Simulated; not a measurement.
Reactions of `[SiH3][InH2]`.

Program: an electronic-structure code. Geometries: PBE0-D4/def2-TZVP. ΔE: electronic, gas phase. CBS: MP2 limit from def2 TZ/QZ plus the TZ coupled-cluster correction, frozen cores. This one scheme is used for every species, atoms too. DFT in def2-TZVPP. No spin–orbit coupling; open shells (•) take unrestricted orbitals. Spin–orbit coupling would lower the free atoms: a little for Si; strongly for In. Elements past krypton have def2 core potentials. For Ge, In, Se outer-core shells are correlated without core-valence functions, so the limit isn't a true one: a few kJ/mol of doubt a bond, and 10 to 20 or more in all where bonds break to atoms. Scalar relativity is left out up to krypton. Each species was taken in one conformer, which may not be the lowest.

```tsv
reaction	PBE0-D4 (eV)	B2PLYP (eV)	PBE-D4 (eV)	CCSD(T)/CBS(def2) (eV)
`[SiH3][InH2]` + `N=C=O` → `O=C=[N][InH2]` + SiH₄	-0.41	-0.60	-0.36	-0.60
`[SiH3][InH2]` + ethanol → `CC[O][InH2]` + SiH₄	0.07	-0.11	0.00	-0.13
`[SiH3][InH2]` + `[SiH3]N[SiH3]` → `[SiH3][N]([SiH3])[InH2]` + SiH₄	-0.02	-0.14	-0.04	-0.25
`[SiH3][InH2]` + `[SiH3]C[SeH]` → `[SiH3]C[Se][SiH3]` + `[InH3]`	-0.25	-0.25	-0.22	-0.27
`[SiH3][InH2]` → `[InH3]` + `[SiH2]`	2.94	2.72	2.88	2.79
`[SiH3][InH2]` + `CB(F)[SiH3]` → `FB([SiH3])C[SiH3]` + `[InH3]`	0.26	0.25	0.29	0.23
`[SiH3][InH2]` + `[OH][Al]([SH])[Cl]` → `[SiH3][O][Al]([SH])[Cl]` + `[InH3]`	-0.65	-0.82	-0.55	-0.77
`[SiH3][InH2]` + `C#CO` → `C#CO[SiH3]` + `[InH3]`	-0.46	-0.65	-0.40	-0.59
`[SiH3][InH2]` → 5 H• + In• + Si•	16.68	16.66	16.58	17.11
`[SiH3][InH2]` + `C[NH][GeH3]` → `C[N]([GeH3])[InH2]` + SiH₄	0.10	-0.07	0.06	-0.14
```

Largest T1 diagnostic: 0.018, for `N=C=O`.

Wall times of runs on species here (3 to 13 atoms): PBE-D4/def2-TZVPP single point (20 runs), 0.3 to 3.6 s each on 2 to 4 threads, plus one NVIDIA H100 GPU for one of the runs; PBE0-D4/def2-TZVP vibrational analysis (19 runs), 0.9 s to 5.3 min each on 2 to 4 threads, plus one NVIDIA H100 GPU for one of the runs. They ran on various AMD EPYC, Arm Neoverse and Intel Xeon processors (where recorded). Some hosts and some GPUs were shared, so the times are rough. The program was a development build.
